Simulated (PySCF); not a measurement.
O2S, triplet, at a GFN2-xTB geometry (a higher spin typed on purpose: for a closed-shell molecule this is an excited state); PySCF with DF-MP2/def2-SVP.

This input is right and runs as meant.

PySCF was given this input:
```python
from pyscf import gto, scf, mp

mol = gto.M(
    atom='''
O    -1.27153546    0.42325516   -0.00564398
S    -0.01419708   -0.37374445    0.01890499
O     1.29992963    0.32423374   -0.03216601
''',
    basis='def2-svp',
    spin=2,
    verbose=4,
)

mf = scf.UHF(mol)
mf = mf.density_fit(auxbasis='def2-universal-jkfit')
mf.kernel()

pt = mp.MP2(mf, frozen=7)
pt.kernel()
print('E(MP2) = %.10f' % pt.e_tot)
```

It converges to -547.32222 Eh.

Edit:
```diff
-pt = mp.MP2(mf, frozen=7)
+pt = mp.MP2(mf)
 pt.kernel()
+pt.frozen = 7
 print('E(MP2) = %.10f' % pt.e_tot)
```

Question: Predict the outcome of the edited job.

Answer: frozen was set behind kernel(). The run ends without an error, but with the wrong result: -547.33597 Eh against -547.32222 Eh for the correct input (-8.63 kcal/mol). Signs: MP2 correlation energy -0.4979 Eh in place of -0.4842 Eh.

Edit:
```diff
-pt = mp.MP2(mf, frozen=7)
-pt.kernel()
+pt = mp.MP2(mf)
+pt.kernel(7)
 print('E(MP2) = %.10f' % pt.e_tot)
```

Question: What does the program do after this edit?

Answer: The core count was passed to kernel() in place of the constructor. The run ends without an error, but with the wrong result: -547.33597 Eh against -547.32222 Eh for the correct input (-8.63 kcal/mol). Signs: MP2 correlation energy -0.4979 Eh in place of -0.4842 Eh.

Edit:
```diff
 pt.kernel()
-print('E(MP2) = %.10f' % pt.e_tot)
+print('E(MP2) = %.10f' % pt.e_corr)
```

Question: Predict the outcome of the edited job.

Answer: pt.e_corr was printed as the total energy. The run ends without an error and prints the correlation energy, -0.48418 Eh, under the name of the total, which is -547.32222 Eh.

Edit:
```diff
-pt = mp.MP2(mf, frozen=7)
+pt = mf.MP2(frozen=7)
 pt.kernel()
```

Question: What happens when this is run?

Answer: frozen was passed through mf.MP2(...) on a density-fitted mean field. The run ends without an error, but with the wrong result: -547.33597 Eh against -547.32222 Eh for the correct input (-8.63 kcal/mol). Signs: MP2 correlation energy -0.4979 Eh in place of -0.4842 Eh.
